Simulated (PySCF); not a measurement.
Compound: 3-methylpyridine, C6H7N.
Bonds: C1–C2, C2–C3 (aromatic), C3–C4 (aromatic), C4–C5 (aromatic), C5–N6 (aromatic), N6–C7 (aromatic), C2–C7 (aromatic). Hydrogens: H8, H9, H10 on C1; H11 on C3; H12 on C4; H13 on C5; H14 on C7.

Computed, not measured: PBE0-D3(BJ)/def2-SVP geometry optimisation, gas phase in PySCF 2.14.0.

Q: What internal coordinates does the optimisation give?

A: 
```tsv
bond	length (Å)	order
C1–C2	1.499	single
C2–C3	1.398	aromatic
C3–C4	1.392	aromatic
C4–C5	1.394	aromatic
C5–N6	1.330	aromatic
N6–C7	1.328	aromatic
C2–C7	1.402	aromatic
C1–H8, C1–H9, C1–H10	1.101	single
C3–H11	1.094	single
C4–H12	1.092	single
C5–H13	1.096	single
C7–H14	1.098	single
```

Bonds in one row agree within 0.01 Å and their mean is given. Orders are formal, as drawn. A selection of angles:
```tsv
angle	degrees
C2–C1–H8	111.4
H8–C1–H9	108.2
C1–C2–C3	122.3
C1–C2–C7	121.2
C3–C2–C7	116.5
C2–C3–C4	119.6
C2–C3–H11	120.0
C4–C3–H11	120.4
C3–C4–C5	118.4
C3–C4–H12	121.1
C5–C4–H12	120.5
C4–C5–N6	123.0
C4–C5–H13	120.4
N6–C5–H13	116.6
C5–N6–C7	117.9
N6–C7–H14	116.2
C2–C7–N6	124.5
C2–C7–H14	119.2
```

The C–C distances run from 1.392 Å (C3–C4, aromatic) to 1.499 Å (C1–C2, drawn single), a spread of 0.107 Å. N6 (pyridine-type nitrogen) is bent (angle 117.9°). The 7 heavy atoms lie in one plane (0.008 Å rms). Of the pairs four or more bonds apart, H8···H14 is among the closest relative to their van der Waals radii: 2.48 Å, 103 % of the sum of Bondi's values. The 6-membered ring C2–C3–C4–C5–N6–C7 has internal angles of 116.5° to 124.5°; it is planar, 0.00 Å rms from its mean plane, widest ring torsion 0°.

Not checked by PBE0-D3(BJ)/def2-SVP frequencies.

Time: 36 s of wall time; peak memory 0.68 GiB. Hardware: one thread, Arm Neoverse V1 (aarch64), shared host with 32 logical CPUs at a one-minute load of 19. That covers the optimisation of the geometry.
